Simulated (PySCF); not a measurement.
**Electric field gradients of `N[c-]12->[Rh+]345(<-[C-]#[O+])(<-[C-]#[O+])<-[cH]([cH]->3[cH]->41)[cH]->52`, C₇H₆NO₂Rh**

Geometry:
| atom | x (Å) | y (Å) | z (Å) |
| --- | --- | --- | --- |
| Rh1 | 0.253 | -0.348 | -1.026 |
| C2 | -0.508 | 0.707 | 0.961 |
| N3 | -1.358 | 1.773 | 1.050 |
| C4 | -0.928 | -0.680 | 0.885 |
| C5 | 0.224 | -1.499 | 0.907 |
| C6 | 1.359 | -0.625 | 0.854 |
| C7 | 0.909 | 0.734 | 0.944 |
| H8 | -0.963 | 2.681 | 1.243 |
| H9 | -2.285 | 1.613 | 1.414 |
| H10 | -1.963 | -1.020 | 0.903 |
| H11 | 0.243 | -2.586 | 0.923 |
| H12 | 2.401 | -0.940 | 0.868 |
| H13 | 1.537 | 1.621 | 0.995 |
| C14 | 1.461 | -0.915 | -2.303 |
| O15 | 2.219 | -1.272 | -3.087 |
| C16 | -0.939 | 0.208 | -2.335 |
| O17 | -1.691 | 0.546 | -3.133 |

Calculated values (PySCF integrals, density fitting): field gradients with picture change, PBE0/pcSseg-1 (x2c-TZVPall-2c with s functions decontracted on Rh), 2c X2C, spin–orbit coupling included (SNSO), isolated molecule, Gaussian nuclear model, PBE0-D3(BJ)/def2-SVP geometry.

Quadrupole moments (barn): 17O -0.02558, 14N 0.02044.

Task: Give Vzz, the asymmetry η and eQq/h.

Result: 
```
nucleus    atoms  Vzz (au)     η  eQq/h (MHz)
    17O  O15/O17     0.260  0.06        -1.57
    14N       N3    -1.186  0.11        -5.69
```

Task: What do the heavy atoms' gradients become without picture change?

Result: 
```
atoms  with picture change  without
  Rh1               -1.719   -1.507
```

Vzz in au. Without picture change the untransformed operator acts on decoupled orbitals, whose amplitude near the nucleus is too large, though p and d parts of opposite sign can make the total fall.

Time and hardware: the PySCF run behind this (17 atoms in its input) took 11 min of wall time on one thread of Arm Neoverse V1, with a peak memory of 2 GiB. The host was shared with other jobs.
